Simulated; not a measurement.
Mn IV, configuration [Ne] 3s1 3p6 3d4 4d1 (not the ground configuration).

Calculated with a radial shooting solver on a logarithmic mesh with Libxc functionals: scalar-relativistic Kohn-Sham, exchange-only B88, spin-unpolarised, spherical densities, finite nucleus; Fermi nuclear charge, rms radius 3.7057 fm.

Energy parts (hartree):
total: -1151.40837
kinetic: 1165.05203
electron-nucleus: -2712.09814
Hartree: 445.18691
exchange: -49.54917

Orbitals (lengths in bohr, moments of r in powers of bohr):
| orbital | occ. | eigenvalue (hartree) | <r> |
|---|---|---|---|
| 1s | 2 | -238.3242 | 0.06089 |
| 2s | 2 | -29.22955 | 0.2793 |
| 2p | 6 | -25.06291 | 0.2469 |
| 3s | 1 | -4.88582 | 0.8331 |
| 3p | 6 | -3.71872 | 0.8707 |
| 3d | 4 | -1.88634 | 0.9729 |
| 4s | 0 | -1.25710 | 2.231 |
| 4p | 0 | -0.98982 | 2.527 |
| 4d | 1 | -0.62473 | 3.318 |

The highest occupied level is 4d at -17.000 eV. The configuration is held as typed, so some empty levels lie below it. The density falls to 0.001 e/bohr^3 at r = 4.20 bohr. Summed over all electrons, <r^2> = 23.97 bohr^2, which gives a Langevin (diamagnetic) susceptibility term of -19 x 10^-6 cm^3/mol.

Run time: the run behind this took 0.09 s on one thread (processor not recorded).
